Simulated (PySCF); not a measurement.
## At⁴⁶⁺: ionisation energy

At⁴⁶⁺ [Kr] 4d3 (4F) → At⁴⁷⁺ [Kr] 4d2 (3F), as a difference of total energies. Calculation: PySCF 2.14, in an even-tempered Gaussian basis (18 s from 5.4 bohr⁻², ratio 2.5; 14 p from 7 bohr⁻², ratio 2.5; 9 d from 7 bohr⁻², ratio 2.5; 4 f from 30 bohr⁻², ratio 2.7; 3 g from 45 bohr⁻², ratio 2.7); scalar relativity by spin-free X2C-1e. The calculations carry no spin-orbit coupling.

```json
{"method": "UHF", "ionisation energy (eV)": "2421.7"}
{"method": "TPSSh", "ionisation energy (eV)": "2422.8"}
{"method": "M06-2X", "ionisation energy (eV)": "2423.8"}
```

Spin-orbit coupling is strong in these open shells (close to jj coupling). The scalar numbers leave it out and a first-order estimate fails, so it can dominate the gap to the real levels.

Breit and QED terms and the two-electron picture change are absent.

For comparison: 2439 ± 4 eV (theoretical estimate listed by NIST; NIST Atomic Spectra Database, ionization energies).
